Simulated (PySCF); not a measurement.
## Core levels of SMILES O=[CH][Tc](<-[C-]#[O+])(<-[C-]#[O+])(<-[C-]#[O+])(<-[C-]#[O+])<-[C-]#[O+], C6HO6Tc

Bonds: Tc1-C2 2.206 Å, Tc1-C5 1.982 Å, Tc1-C7 1.981 Å, Tc1-C9 1.999 Å, Tc1-C11 1.986 Å, Tc1-C13 1.986 Å, C2-O3 1.202 Å, C5-O6 1.142 Å, C7-O8 1.139 Å, C9-O10 1.135 Å, C11-O12 1.139 Å, C13-O14 1.139 Å. C2 carries H4.

Calculated values (PySCF integrals, density fitting): core levels, PBE0/pcSseg-1 (x2c-TZVPall-2c with s functions decontracted on Tc), no solvent, finite nuclei, structure from PBE0-D3(BJ)/def2-SVP.

Spinor energies are not binding energies: they lack relaxation and carry the functional's self-interaction error, while the splittings of deep shells compare well with spectra.

Q: List the spinor energies −ε of Tc1 between 25 eV and 9 keV with their spin–orbit splittings (2c X2C, spin–orbit coupling included (SNSO)).

A: 
| shell | −ε (eV) | splitting (eV) |
| --- | --- | --- |
| 2s | 3002.8 |  |
| 2p1/2 | 2766.4 | 118.03 |
| 2p3/2 | 2648.4 |  |
| 3s | 530.7 |  |
| 3p1/2 | 439.6 | 20.01 |
| 3p3/2 | 419.5 |  |
| 3d3/2 | 258.52 | 3.77 |
| 3d5/2 | 254.75 |  |
| 4s | 76.61 |  |
| 4p1/2 | 49.47 | 2.96 |
| 4p3/2 | 46.51 |  |

Time and hardware: the PySCF run behind this (14 atoms in its input) took 14 min (wall time) on one thread of Arm Neoverse V1, with a peak memory of 2.2 GiB. The host was shared with other jobs, which can slow a run.
